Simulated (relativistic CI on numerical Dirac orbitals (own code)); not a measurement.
# Radial parameters of Fm46+

These numbers are calculated, not measured: Dirac-Coulomb-Breit CI, separate exchange-only KLI orbitals for each configuration, a model potential for QED, unscaled Slater integrals (own radial code, finite nucleus).

Slater integrals F^k, G^k are unscaled and averaged over j, outside the closed core [Ar] 3d10 4d10; ζ comes from projecting the Hamiltonian with its Breit term on Σ l·s of the shell.

- 4s2.4p6.4f8: F^2(4f,4f) = 383390, F^4(4f,4f) = 250950, F^6(4f,4f) = 183870, ζ(4f) = 49608 cm⁻¹; <r>(4f) = 0.2762, <r^2>(4f) = 0.08689 (bohr units).
- 4s2.4p6.4f7.5s: F^2(4f,4f) = 385810, F^4(4f,4f) = 252630, F^6(4f,4f) = 185130, ζ(4f) = 50325, G^3(4f,5s) = 52009 cm⁻¹; <r>(4f) = 0.2747, <r^2>(4f) = 0.08594, <r>(5s) = 0.4892, <r^2>(5s) = 0.2674 (bohr units).
- 4s2.4p5.4f9: ζ(4p) = 2.1944e+06, F^2(4f,4f) = 382900, F^4(4f,4f) = 250610, F^6(4f,4f) = 183610, F^2(4p,4f) = 348510, G^2(4p,4f) = 278170, G^4(4p,4f) = 203370, ζ(4f) = 49189 cm⁻¹; <r>(4p) = 0.2892, <r^2>(4p) = 0.09521, <r>(4f) = 0.2765, <r^2>(4f) = 0.08708 (bohr units).

Averages of the first 5 configurations, taken without configuration mixing, which lowers the lowest level and can move excited configurations by several eV; other configurations of the list can lie among them:

| Configuration | Parity | States | Average energy above the lowest level (eV) |
| --- | --- | --- | --- |
| 4s2.4p6.4f8 | even | 3003 | 68.6 |
| 4s2.4p6.4f7.5s | odd | 6864 | 473.7 |
| 4s2.4p5.4f9 | even | 12012 | 979.9 |
| 4s.4p6.4f9 | odd | 4004 | 1449.3 |
| 4p6.4f9.5s | odd | 4004 | 3240.8 |

Timing: the calculation behind this took 2.6 s of wall time on one thread (processor not recorded).
